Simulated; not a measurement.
Isoelectronic series with 2 electrons, each ion in its NIST ground configuration. Calculated with a radial shooting solver on a logarithmic mesh with Libxc functionals: scalar-relativistic Kohn-Sham, PBE, spin-polarised, spherical densities, finite nucleus; Fermi nuclear charge, rms radius of each element as measured or else 0.836 A^(1/3) + 0.57 fm. Total energies (hartree) and mean radii <r> (bohr):

| ion | configuration | E (hartree) | 1s |
|---|---|---|---|
| La55+ | [He] | -3364.3346 | 0.02492 |
| Nd58+ | [He] | -3750.0514 | 0.02350 |
| Eu61+ | [He] | -4160.4120 | 0.02220 |
| Dy64+ | [He] | -4596.3638 | 0.02101 |
| Tm67+ | [He] | -5058.9451 | 0.01991 |
| Hf70+ | [He] | -5549.2011 | 0.01889 |
| Re73+ | [He] | -6068.4955 | 0.01795 |
| Pt76+ | [He] | -6618.1733 | 0.01707 |
| Tl79+ | [He] | -7199.8535 | 0.01624 |
| Po82+ | [He] | -7815.2577 | 0.01547 |
| Fr85+ | [He] | -8466.3333 | 0.01473 |
| Th88+ | [He] | -9155.5254 | 0.01404 |
| Np91+ | [He] | -9885.8661 | 0.01338 |
| Cm94+ | [He] | -10659.5325 | 0.01275 |
| Es97+ | [He] | -11480.5231 | 0.01214 |
| No100+ | [He] | -12352.5544 | 0.01156 |

Cost: 16 timed runs behind this took 0.07 to 0.09 s of wall time each (median 0.08 s), on one thread (processor not recorded).
